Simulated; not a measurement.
Consider the substitution at a C–B bond: `BCCOC` + `COCCO` → `COCCOCCOC` + BH₃.

Calculated with an electronic-structure code (gas phase, PBE0-D4/def2-TZVP geometries, no zero-point term in ΔE). CCSD(T)/CBS is the MP2 limit (def2-TZVPP, def2-QZVPP) plus CCSD(T) − MP2 in def2-TZVPP, frozen cores. This one scheme is used for every species. DFT in def2-TZVPP. B3LYP here is the variant with VWN-RPA as its local correlation; programs differ in this. One conformer a species, not always the lowest.

| level | ΔE (kcal/mol) | difference from CCSD(T)/CBS |
| --- | --- | --- |
| r2SCAN-D4 | 25.6 | 1.2 |
| PBE0-D4 | 25.8 | 1.4 |
| ωB97X-V | 23.2 | -1.2 |
| ωB97M-V | 24.5 | 0.1 |
| B2PLYP | 25.0 | 0.6 |
| r2SCAN | 26.2 | 1.8 |
| PBE0 | 27.2 | 2.8 |
| B3LYP | 26.0 | 1.6 |
| HF/def2-TZVPP | 22.9 | -1.5 |
| MP2/def2-TZVPP | 24.4 | 0.0 |
| SCS-MP2/def2-TZVPP | 23.2 | -1.2 |
| CCSD(T)/def2-TZVPP | 23.2 | -1.2 |
| SCS-MP2/def2-QZVPP | 24.0 | -0.4 |
| HF/CBS(def2) | 23.1 | -1.3 |
| MP2/CBS(def2) | 25.6 | 1.2 |
| CCSD/CBS(def2) | 24.7 | 0.3 |
| CCSD(T)/CBS | 24.4 | 0 |

Largest T1 diagnostic among the species: 0.011.

The D4 term adds −2.3 kcal/mol with B3LYP and −1.5 kcal/mol with PBE0; it sums over pairs of atoms, weighted by their polarisabilities, and B3LYP, whose exchange is more repulsive, gets the larger term.

CCSD(T)/CBS has its own doubt, a few kJ/mol and more with outer-core shells, so smaller differences from it don't rank the levels.

Wall times of runs on species here (4 to 23 atoms): PBE0-D4/def2-TZVPP single point (4 runs), 0.45 to 5.5 s each on 2 to 5 threads, plus one NVIDIA H100 GPU for one of the runs; PBE0-D4/def2-TZVP vibrational analysis (2 runs), 3.5 s to 2.5 min each on 2 to 4 threads. They ran on AMD EPYC 7R13 or Intel Xeon at 2.6 GHz (where recorded). Some hosts and some GPUs were shared, and the program was a development build.
